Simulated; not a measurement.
Program: an electronic-structure code. Geometries: PBE0-D4/def2-TZVP. ΔE: electronic, gas phase. CBS: MP2 limit from def2 TZ/QZ plus the TZ coupled-cluster correction, frozen cores. This one scheme is used for every species. Double bonds are as drawn, so ΔE can hold a change between cis and trans. Functionals use def2-TZVPP. One conformer a species, not always the lowest.

`C/C(O)=N\[SiH3]` + NH₃ → `N/C(O)=N\[SiH3]` + CH₄  (substitution at a C–C bond)

```csv
level,ΔE (kJ/mol)
r2SCAN-D4,-34.6
ωB97M-V,-28.6
PBE0,-33.1
CCSD/def2-TZVPP,-23.6
```

Task: What does CCSD(T)/CBS give? (Estimate.)

Result: The calculation gave: -20.8 kJ/mol. The listed levels differ from it by -13.8, -7.8, -12.3, -2.8 kJ/mol.

Largest T1 diagnostic among the species: 0.013.

In def2-TZVPP, CCSD(T) changes the Hartree–Fock value by +12.3 kJ/mol (the triples alone add +0.9 kJ/mol) and MP2 changes it by +10.4 kJ/mol.

CCSD(T)/CBS has its own doubt, a few kJ/mol and more with outer-core shells, so smaller differences from it don't rank the levels.

Wall-clock times of runs on species here (4 to 12 atoms): B97M-V/def2-TZVPP single point (2 runs), 1 to 1.2 s each on 2 threads; CCSD(T)/def2-TZVPP single point (4 runs), 0.55 s to 3.3 min each on 2 to 4 threads. They ran on AMD EPYC 7R13 or Arm Neoverse V1 (where recorded). Some hosts were shared, and the program was a development build.
